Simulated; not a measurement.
Single points on GaCl2(iPr) (C3H7Cl2Ga).

```yaml
crystal:
  periodic: [false, false, false]
  atoms:
    - {symbol: C, position_ang: [0.247215, -0.410973, -0.043783]}
    - {symbol: C, position_ang: [-0.705220, -0.455717, -1.244492]}
    - {symbol: C, position_ang: [-0.490972, -0.572090, 1.291797]}
    - {symbol: Cl, position_ang: [3.421554, 1.460708, 0.005442]}
    - {symbol: Cl, position_ang: [0.217762, 3.187713, -0.071609]}
    - {symbol: Ga, position_ang: [1.265866, 1.290209, -0.043246]}
    - {symbol: H, position_ang: [1.005711, -1.205405, -0.141809]}
    - {symbol: H, position_ang: [-0.170737, -0.398865, -2.206551]}
    - {symbol: H, position_ang: [-1.433025, 0.371691, -1.216695]}
    - {symbol: H, position_ang: [-1.280613, -1.398822, -1.243169]}
    - {symbol: H, position_ang: [-1.057541, -1.520457, 1.304386]}
    - {symbol: H, position_ang: [0.196268, -0.589828, 2.153181]}
    - {symbol: H, position_ang: [-1.216258, 0.241837, 1.456557]}
basis:
  gaussian: {orbitals: def2-SVP, initial_orbitals: start.molden}
hamiltonian: {xc: pbe0, dispersion: d4}
scf: {omitted_lower_state_checks: [starts]}
output: {orbitals: {seedname: orbitals}}
```

The file start.molden holds the orbitals of an earlier run on this structure, at another level or in another basis.

```sh
$ dft run in.yaml --threads 4 --pin off --events-out ev --progress --plain --max-ram 4787MiB
```

Output, abridged:

```
Functional definition: PBE0
1440 factors; integrals over basis functions are off by at most 1.5e-3 eV
mean field evaluation 1: about -80615.9054 eV, gradient 6.7e0 eV
mean field evaluation 2: about -80616.0217 eV, gradient 8.1e-2 eV
mean field evaluation 4: about -80616.1886 eV, gradient 1.1e-3 eV
mean field -80616.18858409 eV, -2962.5902868502 hartree, gradient 3.4e-5 eV, S^2 0.000000; 0 other end points of the search recorded, 0 dependent functions left out
reference -80616.18861485 eV, -2962.5902879803 hartree; 45, 45 occupied and 100, 100 virtual orbitals, 1440 factors
Total energy: -80616.49168159 eV, -2962.6014254778 hartree
Checks for a lower state left out: starts
```

It took 2.7 s on 4 threads of Arm Neoverse V1 on a shared host.

The first input with `correlation: {method: ccsd_t}` and without the key `hamiltonian` (abridged; 28 s):

```
Functional definition: HF
mean field -80530.33109430 eV, -2959.4350822964 hartree, gradient 2.5e-6 eV, S^2 0.000000
22 core orbitals not correlated: weight in the atoms' cores, before any rotation towards them, 1.000 or more for the frozen orbitals, at most 0.000 for the correlated occupied ones
second order -24.62915044 eV of doubles, -0.00000000 eV of singles
cycle   1  -25.33532840 eV  change   -7.1e-1 eV  update   1.1e-1
cycle   2  -25.99112780 eV  change   -6.6e-1 eV  update   3.2e-2
cycle   3  -26.10410871 eV  change   -1.1e-1 eV  update   1.5e-2
cycle   4  -26.10212306 eV  change    2.0e-3 eV  update   3.4e-3
cycle   5  -26.10076955 eV  change    1.4e-3 eV  update   1.1e-3
cycle   6  -26.10047996 eV  change    2.9e-4 eV  update   3.7e-4
cycle   7  -26.10036415 eV  change    1.2e-4 eV  update   1.2e-4
cycle   8  -26.10037963 eV  change   -1.5e-5 eV  update   4.2e-5
perturbative correction -0.76686607 eV, -0.0281818083 hartree
Total energy: -80557.19834000 eV, -2960.4224353646 hartree
Checks for a lower state left out: starts
```

The first input with `gaussian: {orbitals: def2-TZVP, initial_orbitals: start.molden}`, `hamiltonian: {xc: {name: wB97M-V}}` (abridged; 16 s):

```
Functional definition: wB97M-V
mean field -80648.03431258 eV, -2963.7605957864 hartree, gradient 1.2e-5 eV, S^2 0.000000
Total energy: -80648.03436693 eV, -2963.7605977836 hartree
Checks for a lower state left out: starts
```

The first input with `gaussian: {orbitals: STO-3G}`, `hamiltonian: {xc: hf}` (abridged; 0.3 s):

```
Functional definition: HF
mean field -79633.76149083 eV, -2926.4867570857 hartree, gradient 8.1e-5 eV, S^2 0.000000
Total energy: -79633.76149083 eV, -2926.4867570857 hartree
Checks for a lower state left out: starts
```

Geometry: B3LYP-D4/def2-SVP.

Correlated methods freeze 22 core orbitals; core or outer-core shells of Ga are correlated, in sets that lack core-valence functions. Another isomer (singlet) lies 0.05 eV lower at PBE0-D4/def2-TZVP; other spin states weren't run for this one.
